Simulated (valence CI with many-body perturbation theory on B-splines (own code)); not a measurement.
**E1 transitions of Ds⁷⁺**

Computed by relativistic CI+MBPT: three valence electrons over a frozen Dirac-Fock core [Rn] 5f14, a basis of 7 s, 7 p, 8 d, 6 f, 4 g, 1 h functions for each j, with the one-electron correlation potential Σ1 (screened to all orders), the two-electron term Σ2, the three-electron term Σ3, Breit, model QED; selected single and double excitations, second order for the rest, scaled by the run's own slope (own B-spline code, finite nucleus).

No measured spectrum was set against this ion. As an estimate, terms of the open shell hold to 2 to 4 % of their energy, and close levels can change places; different configurations can be misplaced against each other by 1,000 to 8,000 cm⁻¹. The list stops below the first excitations out of the core. The start configuration was taken from a lighter ion of the sequence.

Lines 201 to 250 of 445 in falling wavelength, among levels below 34.477 eV, chosen from the strongest by gf and those to the six lowest levels. Wavelengths and rates use the calculated energies, so an error of 2000 cm⁻¹ moves a line at 779.2 Å by 1.6 % and its rate by three times that or more. Electric multipoles are in the length gauge, E1 and E2 with the static RPA response of the core. Weak lines are less certain than strong ones. Lines between different terms over intervals too small for the method are left out, as are lines whose strength nearly cancels. The highest levels of a list are the least certain.

Levels are named by their leading jj configuration (3d3/2^4 stands for four electrons in 3d with j = 3/2), which in mixed levels can hold well under half, so a name can repeat and another be missing. Letters in brackets count levels of one name in rising energy.

```tsv
λ vac (Å)	Upper	Lower	A (s⁻¹)	S (a.u.) with core polarisation	S without
779.2	(6d3/2 6d5/2 7p1/2) J=5/2 [a]	(6d3/2 6d5/2^2) J=3/2 [b]	9.90e+06	1.39e-02	1.94e-02
774.0	(6d3/2 6d5/2 7p1/2) J=5/2 [b]	(6d3/2^2 7s) J=5/2	2.71e+07	3.72e-02	5.15e-02
773.8	(6d5/2^2 7p1/2) J=5/2	(6d3/2 6d5/2 7s) J=3/2 [a]	1.46e+07	2.00e-02	2.83e-02
770.0	(6d3/2^2 7p1/2) J=5/2	(6d3/2^2 6d5/2) J=5/2 [b]	1.99e+07	2.70e-02	3.81e-02
766.6	(6d3/2^2 7p3/2) J=3/2	(6d3/2 6d5/2 7s) J=5/2 [b]	6.00e+07	5.33e-02	7.24e-02
764.2	(6d3/2 6d5/2 7p1/2) J=3/2 [a]	(6d3/2^2 7s) J=3/2	1.57e+07	1.39e-02	2.00e-02
759.1	(6d3/2^2 7p3/2) J=5/2	(6d3/2 6d5/2 7s) J=5/2 [b]	1.03e+08	1.33e-01	1.74e-01
756.3	(6d5/2^2 7p1/2) J=3/2	(6d3/2 6d5/2 7s) J=5/2 [a]	1.91e+07	1.63e-02	2.28e-02
755.2	(6d3/2 6d5/2 7p1/2) J=7/2 [b]	(6d3/2^2 7s) J=5/2	1.74e+07	2.96e-02	4.25e-02
752.2	(6d3/2^2 7p3/2) J=7/2	(6d3/2 6d5/2 7s) J=5/2 [b]	6.48e+07	1.09e-01	1.37e-01
751.9	(6d5/2^2 7p1/2) J=1/2	(6d3/2 6d5/2 7s) J=1/2	1.40e+08	5.86e-02	8.20e-02
751.3	(6d3/2 6d5/2 7p1/2) J=1/2	(6d3/2^2 7s) J=3/2	1.31e+07	5.49e-03	7.79e-03
751.2	(6d5/2^2 7p1/2) J=7/2	(6d3/2 6d5/2 7s) J=7/2 [a]	4.82e+07	8.07e-02	1.13e-01
750.9	(6d5/2^2 7p1/2) J=5/2	(6d3/2 6d5/2 7s) J=5/2 [a]	2.29e+06	2.87e-03	4.72e-03
750.1	(6d3/2 6d5/2 7p1/2) J=3/2 [b]	(6d3/2^2 7s) J=5/2	8.67e+06	7.22e-03	1.03e-02
749.4	(6d3/2 7s 7p1/2) J=3/2	(6d3/2 6d5/2 7s) J=1/2	1.06e+06	8.83e-04	1.05e-03
742.4	(6d3/2 6d5/2 7p1/2) J=3/2 [a]	(6d3/2 6d5/2^2) J=3/2 [b]	7.91e+05	6.39e-04	8.92e-04
740.3	(6d3/2 6d5/2 7p1/2) J=9/2	(6d5/2^3) J=9/2	4.62e+07	9.26e-02	1.31e-01
739.9	(6d3/2^2 7p3/2) J=3/2	(6d3/2 6d5/2 7s) J=3/2 [a]	1.15e+06	9.22e-04	1.33e-03
738.7	(6d3/2^2 7p3/2) J=7/2	(6d3/2 6d5/2 7s) J=9/2	8.79e+06	1.40e-02	1.88e-02
738.3	(6d3/2 6d5/2 7p1/2) J=5/2 [b]	(6d3/2^2 7s) J=3/2	6.64e+07	7.91e-02	1.11e-01
737.7	(6d5/2^2 7p1/2) J=9/2	(6d3/2 6d5/2 7s) J=7/2 [a]	1.37e+08	2.71e-01	3.82e-01
732.9	(6d3/2^2 7p3/2) J=5/2	(6d3/2 6d5/2 7s) J=3/2 [a]	1.18e+07	1.38e-02	1.82e-02
730.8	(6d3/2^2 7p3/2) J=1/2	(6d3/2 6d5/2 7s) J=3/2 [a]	1.09e+07	4.20e-03	5.53e-03
730.2	(6d3/2 6d5/2 7p1/2) J=1/2	(6d3/2 6d5/2^2) J=3/2 [b]	8.56e+07	3.29e-02	4.67e-02
721.3	(6d3/2 6d5/2 7p1/2) J=7/2 [a]	(6d3/2 6d5/2^2) J=7/2 [b]	3.65e+07	5.42e-02	7.78e-02
720.5	(6d5/2^2 7p1/2) J=5/2	(6d3/2 6d5/2 7s) J=7/2 [a]	1.39e+06	1.54e-03	2.26e-03
719.0	(6d3/2^2 7p3/2) J=3/2	(6d3/2 6d5/2 7s) J=5/2 [a]	5.53e+07	4.06e-02	5.43e-02
718.9	(6d3/2 6d5/2 7p1/2) J=7/2 [b]	(6d5/2^3) J=9/2	2.42e+07	3.56e-02	5.10e-02
718.7	(6d3/2^2 7p1/2) J=3/2	(6d3/2^2 6d5/2) J=5/2 [b]	1.53e+07	1.12e-02	1.54e-02
717.9	(6d3/2 6d5/2 7p1/2) J=5/2 [b]	(6d3/2 6d5/2^2) J=3/2 [b]	2.39e+07	2.62e-02	3.58e-02
716.7	(6d3/2 6d5/2 7p1/2) J=5/2 [a]	(6d3/2 6d5/2^2) J=7/2 [b]	3.13e+07	3.42e-02	4.81e-02
716.5	(6d3/2 6d5/2 7p1/2) J=3/2 [b]	(6d3/2^2 7s) J=3/2	7.85e+06	5.70e-03	8.01e-03
715.3	(6d5/2^2 7p1/2) J=1/2	(6d3/2 6d5/2 7s) J=3/2 [b]	2.22e+07	8.04e-03	1.13e-02
714.5	(6d3/2^2 7p1/2) J=1/2	(6d3/2 6d5/2^2) J=1/2	1.18e+08	4.24e-02	6.08e-02
713.1	(6d3/2 7s 7p1/2) J=3/2	(6d3/2 6d5/2 7s) J=3/2 [b]	1.28e+07	9.15e-03	1.47e-02
712.4	(6d3/2^2 7p3/2) J=5/2	(6d3/2 6d5/2 7s) J=5/2 [a]	2.06e+07	2.20e-02	2.73e-02
712.4	(6d3/2^2 7p1/2) J=1/2	(6d3/2 6d5/2^2) J=3/2 [a]	2.78e+06	9.91e-04	1.38e-03
706.8	(6d5/2^2 7p1/2) J=7/2	(6d5/2^3) J=5/2	4.32e+06	6.03e-03	9.03e-03
706.3	(6d3/2^2 7p3/2) J=7/2	(6d3/2 6d5/2 7s) J=5/2 [a]	2.29e+08	3.18e-01	4.13e-01
705.1	(6d3/2 6d5/2 7p1/2) J=7/2 [a]	(6d3/2 6d5/2^2) J=5/2 [b]	3.59e+05	4.97e-04	9.57e-04
700.7	(6d3/2 6d5/2 7p1/2) J=5/2 [a]	(6d3/2 6d5/2^2) J=5/2 [b]	1.48e+07	1.51e-02	2.04e-02
697.3	(6d3/2 6d5/2 7p1/2) J=3/2 [b]	(6d3/2 6d5/2^2) J=3/2 [b]	2.80e+07	1.87e-02	2.68e-02
692.5	(6d3/2 6d5/2 7p1/2) J=7/2 [a]	(6d3/2 6d5/2^2) J=5/2 [a]	2.31e+07	3.02e-02	4.36e-02
689.0	(6d5/2^2 7p1/2) J=3/2	(6d3/2^2 7s) J=1/2	1.94e+07	1.25e-02	1.72e-02
688.2	(6d3/2 6d5/2 7p1/2) J=5/2 [a]	(6d3/2 6d5/2^2) J=5/2 [a]	1.15e+06	1.11e-03	1.55e-03
688.1	(6d3/2 7s 7p1/2) J=3/2	(6d3/2 6d5/2 7s) J=5/2 [b]	6.07e+07	3.90e-02	5.06e-02
685.0	(6d3/2^2 7p3/2) J=5/2	(6d3/2 6d5/2 7s) J=7/2 [a]	4.27e+06	4.06e-03	5.54e-03
684.0	(6d5/2^2 7p1/2) J=3/2	(6d5/2^3) J=5/2	1.33e+06	8.43e-04	1.56e-03
679.5	(6d5/2^2 7p1/2) J=5/2	(6d5/2^3) J=5/2	5.33e+07	4.95e-02	7.32e-02
```

The calculation behind this took 99 s of wall time on one thread of Intel Xeon at 2.3 GHz. The host was shared, so the time is rough.
